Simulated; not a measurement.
One group Y is varied and pulled off as a radical: adamantane-like cage (HSn)3(YSn)S6. Isolated molecules, 0 K electronic values unless said otherwise. Each species was relaxed from one start; no search for lower structures was made at this level. In the def2 sets, heavy atoms carry core potentials. Strings in code marks are SMILES.

These are CAM-B3LYP-D3(BJ)/def2-SVP // PBE0-D3(BJ)/def2-SVP run with values and carry that method's errors.

```csv
species,LUMO (eV),HOMO–LUMO gap (eV)
"group removed as a radical (adamantane-like cage (HSn)3(Sn)S6, radical)",–,–
Y = isopropyl,-0.82,7.74
Y = n-butyl (adamantane-like cage (HSn)3(n-butylSn)S6),-0.81,7.75
Y = vinyl,-0.88,7.73
Y = allyl (adamantane-like cage (HSn)3(allylSn)S6),-0.89,7.50
Y = benzyl (adamantane-like cage (HSn)3(benzylSn)S6),-0.89,7.12
```
